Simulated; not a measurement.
Computed with PBE0-D3(BJ)/def2-SVP. No frequencies were computed at this level.

Input:
```yaml
crystal:
  periodic: [false, false, false]
  atoms:
    - { symbol: C, position_ang: [1.773159, -1.243186, 1.766481] }
    - { symbol: C, position_ang: [0.985614, -0.286952, 1.271125] }
    - { symbol: C, position_ang: [0.742345, 1.032194, 1.85094] }
    - { symbol: C, position_ang: [-0.107551, 1.725213, 1.073742] }
    - { symbol: C, position_ang: [-0.482076, 0.910581, -0.070432] }
    - { symbol: C, position_ang: [-1.317777, 1.164873, -1.140391] }
    - { symbol: C, position_ang: [-1.483797, 0.1729, -2.099132] }
    - { symbol: C, position_ang: [-0.82887, -1.042616, -1.988009] }
    - { symbol: C, position_ang: [0.01406, -1.305443, -0.913329] }
    - { symbol: C, position_ang: [0.18452, -0.327084, 0.042315] }
    - { symbol: H, position_ang: [2.318723, -1.102373, 2.684685] }
    - { symbol: H, position_ang: [1.895746, -2.191472, 1.271469] }
    - { symbol: H, position_ang: [1.196916, 1.361699, 2.767788] }
    - { symbol: H, position_ang: [-0.471334, 2.723243, 1.243111] }
    - { symbol: H, position_ang: [-1.831209, 2.1111, -1.23228] }
    - { symbol: H, position_ang: [-2.133215, 0.351808, -2.94397] }
    - { symbol: H, position_ang: [-0.974841, -1.79746, -2.746994] }
    - { symbol: H, position_ang: [0.519588, -2.257024, -0.837122] }
basis:
  gaussian: { orbitals: def2-svp }
hamiltonian:
  xc: pbe0
  dispersion: d3bj
relax:
  max_steps: 150
```

Output:

```
Functional definition: PBE0
2122 factors; integrals over basis functions are off by at most 3.0e-4 eV
mean field evaluation 1: about -10470.9197 eV, gradient 5.5e1 eV
mean field evaluation 2: about -10472.0891 eV, gradient 5.3e1 eV
mean field evaluation 4: about -10479.4522 eV, gradient 4.5e0 eV
mean field evaluation 8: about -10479.5894 eV, gradient 1.4e-1 eV
mean field evaluation 16: about -10479.5894 eV, gradient 5.9e-5 eV
mean field -10479.58941354 eV, -385.1178076268 hartree, gradient 1.6e-5 eV, S^2 0.000000; 0 other end points of the search recorded, 0 dependent functions left out
reference -10479.58944355 eV, -385.1178087298 hartree; 34, 34 occupied and 146, 146 virtual orbitals, 2122 factors
relax step   1: F+E_penalty+E_count = -10480.08345750 eV  Δ(F+E_penalty+E_count) = +0.000e0 eV  max|allowed force component| = 5.353e-1 eV/Å  Δτ_max = 0.0000 Å  (30 SCF iters, accepted)
these checks for a lower state are left out or cut short: starts, cluster_reference, orbital_swaps, neighbouring_geometries, increment
2122 factors; integrals over basis functions are off by at most 3.1e-4 eV
mean field -10479.64262506 eV, -385.1197631142 hartree, gradient 1.3e-5 eV, S^2 0.000000; 0 other end points of the search recorded, 0 dependent functions left out
reference -10479.64265541 eV, -385.1197642294 hartree; 34, 34 occupied and 146, 146 virtual orbitals, 2122 factors
relax step   2: F+E_penalty+E_count = -10480.13556528 eV  Δ(F+E_penalty+E_count) = -5.211e-2 eV  max|allowed force component| = 1.264e-1 eV/Å  Δτ_max = 0.0271 Å  (34 SCF iters, accepted)
these checks for a lower state are left out or cut short: starts, cluster_reference, orbital_swaps, neighbouring_geometries, increment
2122 factors; integrals over basis functions are off by at most 3.2e-4 eV
mean field -10479.64640356 eV, -385.1199019713 hartree, gradient 1.6e-5 eV, S^2 0.000000; 0 other end points of the search recorded, 0 dependent functions left out
reference -10479.64643401 eV, -385.1199030903 hartree; 34, 34 occupied and 146, 146 virtual orbitals, 2122 factors
relax step   3: F+E_penalty+E_count = -10480.13895927 eV  Δ(F+E_penalty+E_count) = -3.394e-3 eV  max|allowed force component| = 1.739e-2 eV/Å  Δτ_max = 0.0090 Å  (28 SCF iters, accepted)
these checks for a lower state are left out or cut short: starts, cluster_reference, orbital_swaps, neighbouring_geometries, increment
2122 factors; integrals over basis functions are off by at most 3.2e-4 eV
mean field evaluation 32: about -10479.5608 eV, gradient 2.7e-1 eV
mean field -10479.64646902 eV, -385.1199043771 hartree, gradient 1.2e-5 eV, S^2 0.000000; 0 other end points of the search recorded, 0 dependent functions left out
reference -10479.64649947 eV, -385.1199054960 hartree; 34, 34 occupied and 146, 146 virtual orbitals, 2122 factors
relax step   4: F+E_penalty+E_count = -10480.13901994 eV  Δ(F+E_penalty+E_count) = -6.067e-5 eV  max|allowed force component| = 1.115e-2 eV/Å  Δτ_max = 0.0031 Å  (26 SCF iters, accepted)
these checks for a lower state are left out or cut short: starts, cluster_reference, orbital_swaps, neighbouring_geometries, increment
2122 factors; integrals over basis functions are off by at most 3.2e-4 eV
mean field -10479.64647357 eV, -385.1199045441 hartree, gradient 4.0e-5 eV, S^2 0.000000; 0 other end points of the search recorded, 0 dependent functions left out
reference -10479.64650401 eV, -385.1199056630 hartree; 34, 34 occupied and 146, 146 virtual orbitals, 2122 factors
relax step   5: F+E_penalty+E_count = -10480.13902700 eV  Δ(F+E_penalty+E_count) = -7.064e-6 eV  max|allowed force component| = 6.462e-3 eV/Å  Δτ_max = 0.0009 Å  (22 SCF iters, accepted)
2122 factors; integrals over basis functions are off by at most 3.2e-4 eV
mean field -10479.64647357 eV, -385.1199045441 hartree, gradient 4.0e-5 eV, S^2 0.000000; 1 other end points of the search recorded, 0 dependent functions left out
reference -10479.64650401 eV, -385.1199056630 hartree; 34, 34 occupied and 146, 146 virtual orbitals, 2122 factors
Total energy: -10480.13905745 eV, -385.1380066678 hartree
Atom 0 at     1.782196    -1.251300     1.774316 Å, force     0.002622    -0.002715     0.002092 eV/Å
Atom 1 at     0.990559    -0.285359     1.279667 Å, force    -0.000751     0.003323     0.001163 eV/Å
Atom 2 at     0.750135     1.039284     1.867637 Å, force     0.005045    -0.006462     0.002795 eV/Å
Atom 3 at    -0.106219     1.735495     1.083053 Å, force    -0.005005     0.002900    -0.005224 eV/Å
Atom 4 at    -0.483891     0.914908    -0.070108 Å, force     0.000179     0.001998     0.001853 eV/Å
Atom 5 at    -1.325197     1.168112    -1.149171 Å, force    -0.001445     0.000146    -0.002160 eV/Å
Atom 6 at    -1.493969     0.171453    -2.115367 Å, force    -0.000292     0.000555    -0.000094 eV/Å
Atom 7 at    -0.833919    -1.053820    -2.003595 Å, force    -0.000181    -0.000063    -0.000368 eV/Å
Atom 8 at     0.012735    -1.311626    -0.919811 Å, force     0.000647     0.000870     0.001518 eV/Å
Atom 9 at     0.184161    -0.326420     0.042168 Å, force    -0.000231     0.000979     0.000480 eV/Å
Atom 10 at     2.334917    -1.106652     2.705971 Å, force    -0.000829     0.000081    -0.001256 eV/Å
Atom 11 at     1.899995    -2.210605     1.264192 Å, force     0.000335     0.000039     0.000472 eV/Å
Atom 12 at     1.206495     1.381940     2.796575 Å, force     0.000094    -0.000749    -0.000317 eV/Å
Atom 13 at    -0.468546     2.748253     1.265229 Å, force    -0.000121    -0.000841    -0.000932 eV/Å
Atom 14 at    -1.844588     2.125092    -1.242265 Å, force     0.000016    -0.000362    -0.000230 eV/Å
Atom 15 at    -2.150895     0.353097    -2.969467 Å, force    -0.000048     0.000170     0.000109 eV/Å
Atom 16 at    -0.980086    -1.818557    -2.769926 Å, force     0.000014     0.000172     0.000120 eV/Å
Atom 17 at     0.526116    -2.273292    -0.839100 Å, force    -0.000051    -0.000043    -0.000019 eV/Å
Dipole moment:     0.066743    -0.040230     0.071225 e Å
```

Cost: about 70 core-seconds (a rough figure).
